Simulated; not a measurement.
The same redistribution along the group B, Al, In.

Calculated with an electronic-structure code (gas phase, PBE0-D4/def2-TZVP geometries, no zero-point term in ΔE). CBS: MP2 limit from def2 TZ/QZ plus the TZ coupled-cluster correction, frozen cores. This one scheme is used for every species. Functionals use def2-TZVPP. def2 core potentials past Kr. For Ge, In outer-core shells are correlated without core-valence functions, which leaves a few kJ/mol of doubt a bond. Scalar relativity is left out up to krypton. Each species was taken in one conformer, which may not be the lowest.

| reaction | B2PLYP (kJ/mol) | r2SCAN-D4 (kJ/mol) |
| --- | --- | --- |
| `COB(S)S` + `[CH3][Ge]([SH])([Cl])[Cl]` → `CB(S)S` + `C[O][Ge]([SH])([Cl])[Cl]` | 74 | 72 |
| `C[O][Al]([SH])[SH]` + `[CH3][Ge]([SH])([Cl])[Cl]` → `[CH3][Al]([SH])[SH]` + `C[O][Ge]([SH])([Cl])[Cl]` | 93 | 89 |
| `C[O][In]([SH])[SH]` + `[CH3][Ge]([SH])([Cl])[Cl]` → `[CH3][In]([SH])[SH]` + `C[O][Ge]([SH])([Cl])[Cl]` | -3 | -3 |

**Question.** Give the CCSD(T)/CBS values in the same order. (An estimate is asked.)

**Answer.** Computed: 74, 92, 0 kJ/mol.

Largest T1 diagnostic: 0.015, for `C[O][In]([SH])[SH]`.

Wall times of runs on species here (9 to 10 atoms): PBE0-D4/def2-TZVPP single point (8 runs), 2.6 to 15 s each on 2 to 4 threads; PBE0-D4/def2-TZVP vibrational analysis (3 runs), 1.7 to 3.9 min each on 4 threads. They ran on various AMD EPYC, Arm Neoverse and Intel Xeon processors (where recorded). Some hosts were shared, so the times are rough. The program was a development build.
